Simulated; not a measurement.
Isolated molecules relaxed with PBE0-D4/def2-TZVP; ΔE leaves out vibrations. CCSD(T)/CBS is the MP2 limit (def2-TZVPP, def2-QZVPP) plus CCSD(T) − MP2 in def2-TZVPP, frozen cores. DFT in def2-TZVPP. Each species was taken in one conformer, which may not be the lowest.

`BN(B)CC` + `COC(O)S` → `BSC(O)OC` + `BNCC`  (ligand exchange at a B–N bond)

`BN(B)CC`:

Z-matrix (Å, degrees):
```
C
C 1 1.515
N 1 1.468 2 111.8
H 1 1.092 2 110.1 3 -120.8
H 1 1.092 2 110.1 3 120.8
H 2 1.092 1 110.8 3 180.0
H 2 1.093 1 110.7 3 -59.9
H 2 1.093 1 110.7 3 59.9
B 3 1.418 1 119.5 2 -89.6
B 3 1.418 1 119.5 2 89.0
H 9 1.199 3 119.1 1 -1.6
H 9 1.193 3 119.2 1 178.6
H 10 1.199 3 119.1 1 1.7
H 10 1.193 3 119.2 1 -178.6
```

`COC(O)S`:

```xyz
11

C    -0.039   -1.590   -0.393
O    -0.654   -0.317   -0.458
C     0.174    0.706   -0.070
O     0.460    0.554    1.290
S    -0.606    2.302   -0.451
H     0.881   -1.608   -0.991
H    -0.750   -2.300   -0.813
H     0.196   -1.869    0.637
H     1.105    0.702   -0.664
H     0.915    1.346    1.591
H    -1.681    2.073    0.323
```

`BSC(O)OC`:

```xyz
13

B     2.141    0.990   -0.115
S     0.839    0.592   -1.217
C    -0.681    0.605   -0.118
O    -1.530    1.616   -0.473
O    -1.348   -0.597   -0.215
C    -0.695   -1.686    0.399
H     1.922    1.160    1.047
H     3.237    1.072   -0.576
H    -0.315    0.805    0.895
H    -1.957    1.377   -1.303
H    -1.370   -2.537    0.326
H    -0.491   -1.475    1.455
H     0.247   -1.922   -0.106
```

`BNCC`:

Cartesian coordinates in Å:
```
B -0.329 1.136 -1.623
N 0.401 0.315 -0.783
C 0.282 0.210 0.656
C -0.159 -1.170 1.107
H -0.119 1.094 -2.801
H -1.152 1.867 -1.148
H 1.089 -0.308 -1.178
H -0.439 0.964 0.978
H 1.240 0.463 1.126
H 0.551 -1.936 0.784
H -0.228 -1.218 2.196
H -1.137 -1.418 0.687
```

```
   species  ωB97M-V energy (Eh)
 `BN(B)CC`           -186.08223
 `COC(O)S`           -628.44329
`BSC(O)OC`           -653.90228
    `BNCC`           -160.62686
```

Q: Work out ΔE.

A: ΔE = (-653.90228) + (-160.62686) − (-186.08223) − (-628.44329) = -0.00362 Eh = -2.3 kcal/mol. CCSD(T)/CBS gives -2.4 kcal/mol.

Largest T1 diagnostic among the species: 0.014.

From PBE to PBE0 (25 % exact exchange), in def2-TZVPP and without D4, ΔE moves by +2.1 kcal/mol. In def2-TZVPP, CCSD(T) changes the Hartree–Fock value by −3.8 kcal/mol (the triples alone add −1.0 kcal/mol) and MP2 changes it by −3.6 kcal/mol.

Wall-clock times of runs on species here (11 to 14 atoms): PBE0-D4/def2-TZVPP single point (4 runs), 1.5 to 4 s each on 2 to 4 threads, plus one NVIDIA H100 GPU for one of the runs; wB97M-V/def2-TZVPP single point (4 runs), 4.8 to 13 s each on 2 to 4 threads, plus one NVIDIA H100 GPU for one of the runs; PBE0-D4/def2-TZVP relaxation (4 runs), 16 to 30 s each on 2 to 4 threads, plus one NVIDIA H100 GPU for one of the runs; PBE0-D4/def2-TZVP vibrational analysis (2 runs), 2.7 to 2.9 min each on 2 to 4 threads. They ran on various AMD EPYC and Intel Xeon processors (where recorded). Some hosts and some GPUs were shared, so the times are rough. The program was a development build.
